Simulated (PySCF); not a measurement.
Molecule: SMILES N#CC/C=C\C(=O)O, C₅H₅NO₂.

Bonds (- single, = double, # triple, : aromatic): N1#C2, C2-C3, C3-C4, C4=C5, C5-C6, C6=O7, C6-O8. C3 carries H9, H10; C4 carries H11; C5 carries H12; O8 carries H13. Stereochemistry as in N#CC/C=C\C(=O)O.

Frames of a GFN2-xTB Langevin trajectory at 200 K; GIAO PBE0/pcSseg-1 shieldings in PySCF 2.14, gas phase, non-relativistic; equivalent atoms averaged within each frame.

Shifts are taken against calculated references (same method and geometry level): NH3 for 15N (σ = 267.73 ppm); 13C (σ = 186.93 ppm) and 1H (σ = 31.72 ppm) against TMS; 17O (σ = 336.08 ppm) against H2O. The references are static minima.

How do the shifts (ppm) fluctuate along the trajectory?

Answers


```
         time (fs)     N1     C6     C4     C5     C2    C3     O7     O8   H11   H12
               250  307.9  172.2  164.8  128.2  121.0  26.3  428.3  238.7  7.05  6.35
               425  295.6  168.0  148.1  128.0  118.8  16.1  403.5  216.8  7.26  6.40
               625  292.6  165.2  153.8  134.3  118.8  18.4  446.9  206.5  6.95  6.41
               800  296.7  165.6  151.3  124.9  116.0  17.5  402.5  223.3  6.85  6.30
              1000  308.1  172.7  149.6  122.4  121.1  19.0  423.9  230.2  5.71  5.76
    mean of frames  300.2  168.7  153.5  127.6  119.1  19.5  421.0  223.1  6.76  6.24
standard deviation    7.3    3.6    6.6    4.5    2.1   4.0   18.6   12.3  0.61  0.27
```

5 frames give an uncertainty of the mean of about the standard deviation over 2.2 at best, since frames this close in time may not be independent; classical motion lacks zero-point vibration, and the reference would need the same averaging.

Run times: 5 timed runs behind this (PBE0/pcSseg-1 NMR shielding; inputs of 13 atoms) needed 13 to 15 s of wall time each (median 14 s), on one thread of AMD EPYC 7R13. The hosts were shared with other jobs, which can slow a run.
